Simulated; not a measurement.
Results of a calculation; reference values are marked as such.
Correlation energies from several functionals, in hartree. Species: Al2+ [Ne] 3s1; Au [Xe] 4f14 5d10 6s1; O4+ [He] 2s2; Gd18+ [Kr] 4d10; C2+ [He] 2s2. Level of theory: non-relativistic Kohn-Sham, exchange-only PBE, spin-polarised, spherical densities, point nucleus (a radial shooting solver on a logarithmic mesh with Libxc functionals). Every spin shell is full or empty, so the densities are truly spherical. Functionals are evaluated on that one density, not self-consistently.

functional      Al2+       Au        O4+    Gd18+        C2+
PW92        -0.87668  -8.2013   -0.30761  -5.1174   -0.27378
VWN5        -0.88120  -8.2349   -0.30903  -5.1384   -0.27493
PZ          -0.87354  -8.2074   -0.30705  -5.1230   -0.27352
Wigner      -0.54261  -4.2576   -0.20647  -2.5313   -0.19943
Chachiyo    -0.86094  -8.1104   -0.30168  -5.0674   -0.26794
PBE         -0.39164  -4.8294   -0.10059  -2.7597  -0.095496
PBEsol      -0.46359  -5.4060   -0.12458  -3.1171   -0.11769
P86         -0.44052  -5.4260   -0.12094  -3.1884   -0.10742
PW91        -0.43371  -5.1793   -0.11668  -3.0155   -0.10830
AM05        -0.79050  -7.7262   -0.26988  -4.7908   -0.24006
revTPSS     -0.40306  -4.8678   -0.10710  -2.7830   -0.10233
r2SCAN      -0.39312  -4.8858   -0.10311  -2.7310  -0.096423
B95         -0.46197  -5.9779   -0.13201  -3.5642   -0.11621
Tao-Mo      -0.35388  -4.7206  -0.079075  -2.6776  -0.074140

Timing: 5 timed runs behind this took 0.06 to 0.25 s of wall time each (median 0.09 s), on one thread (processor not recorded).
